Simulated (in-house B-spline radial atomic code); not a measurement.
## Binding energies in Rf

NIST's tabulated ground configuration is [Rn] 5f14 6d2 7s2; each binding energy is the energy of the ion with one electron taken from that subshell, relaxed, less that of the parent. Level of theory: Dirac-Kohn-Sham PBE0, spherical fractional occupations, Fermi nucleus of rms radius 5.95324 fm; calculated with an all-electron radial atomic-structure program (B-spline basis). Energies include first-order Breit, QED and recoil terms.

Caution: exact exchange at fractional occupations of open shells leaves self-interaction of up to several eV.

```tsv
subshell	X-ray name	binding energy (eV)	-ε (eV)	relaxation (eV)
1s	K	157174	157358.7	-836.2
2s	L1	30911.3	30925.9	-153.5
2p1/2	L2	30036.8	29995.8	-209.9
2p3/2	L3	22876.4	22802.6	-158.5
3s	M1	8130	8125.9	-41.3
3p1/2	M2	7696.4	7687.6	-46.1
3p3/2	M3	5997.7	5974.6	-41.1
3d3/2	M4	5329.3	5291.1	-51.3
3d5/2	M5	5014.4	4973.4	-50.1
4s	N1	2233.4	2227.3	-15.8
4p1/2	N2	2026.2	2019.5	-16.1
4p3/2	N3	1556.9	1545.1	-15.8
4d3/2	N4	1233.3	1219.4	-16.3
4d5/2	N5	1152.3	1137.2	-16.4
4f5/2	N6	726.2	708.2	-18.0
4f7/2	N7	703.5	684.9	-18.1
5s	O1	537	532.4	-7.2
5p1/2	O2	448.4	443.6	-7.1
5p3/2	O3	323.6	316.9	-7.5
5d3/2	O4	193.8	187.0	-7.1
5d5/2	O5	175.5	168.3	-7.3
6s	P1	85.05	80.90	-4.63
6p1/2	P2	56.62	52.60	-4.37
6p3/2	P3	35.9	31.59	-4.39
5f5/2	-	28.42	22.11	-6.14
5f7/2	-	25.48	19.06	-6.19
7s	-	9.17	6.70	-2.51
6d	-	4.98	1.73	-3.23
```

Relaxation = -ε minus the binding energy without Breit, QED and recoil terms. With a density functional, K lines can miss by some tenths of a per cent, more in light atoms.

Emission lines follow as differences of binding energies, with λ = 12398.42 eV·Å / E:

```csv
line,holes,energy (eV),wavelength (Å)
K-L3,1s → 2p3/2,134298.0,0.09232
K-L2,1s → 2p1/2,127137.6,0.09752
K-M3,1s → 3p3/2,151176.7,0.082013
L3-M5,2p3/2 → 3d5/2,17862.0,0.69412
L2-M4,2p1/2 → 3d3/2,24707.5,0.50181
L1-M3,2s → 3p3/2,24913.6,0.49766
L3-M1,2p3/2 → 3s,14746.4,0.84078
L2-N4,2p1/2 → 4d3/2,28803.5,0.43045
M5-N7,3d5/2 → 4f7/2,4310.9,2.8761
M4-N6,3d3/2 → 4f5/2,4603.1,2.6935
```

Task: What screening constant σ does Moseley's law, E = (3/4)·13.6057 eV·(Z - σ)², need for K-L3?

Result: σ = -10.72.

Moseley's non-relativistic formula needs a falling, then negative, screening constant for heavy elements, because relativity binds the 1s electron more strongly than the formula allows.

Task: What does it cost to remove both a 1s and a 5p3/2 electron?

Result: 157520 eV, which is 26.29 eV more than the two single binding energies together.

Task: What does it cost to remove both a 6p1/2 and a 7s electron?

Result: 73.617 eV, which is 7.828 eV more than the two single binding energies together.

Task: What does it cost to remove both a 3p3/2 and a 5p3/2 electron?

Result: 6343.9 eV, which is 22.61 eV more than the two single binding energies together.

Time and hardware: 42 timed runs behind this took 1.7 to 2.2 s of wall time each (median 1.8 s), on one thread (processor not recorded).
